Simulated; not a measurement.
Reactions of `BC=C=C=S`.

Computed with an electronic-structure code on PBE0-D4/def2-TZVP structures; ΔE is electronic, products minus reactants. CBS: MP2 limit from def2 TZ/QZ plus the TZ coupled-cluster correction, frozen cores. This one scheme is used for every species. For Se outer-core shells are correlated without core-valence functions, which leaves a few kJ/mol of doubt a bond. Scalar relativity is left out up to krypton. One conformer a species, not always the lowest.

Order these by ΔE at CCSD(T)/CBS, lowest first. (An estimate is asked.)
A. `BC=C=C=S` + `O=C[SeH]` → `B[Se]C=O` + `C=C=C=S`
B. `BC=C=C=S` + `N[SiH3]` → `BN[SiH3]` + `C=C=C=S`
C. `BC=C=C=S` + `C=[CH][AlH][F]` → `B[C](=C)[AlH][F]` + `C=C=C=S`

B (-120.0 kJ/mol), A (-74.6 kJ/mol), C (+2.8 kJ/mol).

Largest T1 diagnostic: 0.019, for `C=C=C=S`.

Wall-clock times of runs on species here: PBE0-D4/def2-TZVP vibrational analysis (8 runs), 15 s to 2.1 min each. They ran on 2 to 4 threads of various Arm Neoverse and Intel Xeon processors (where recorded). Some shared hosts; development build.
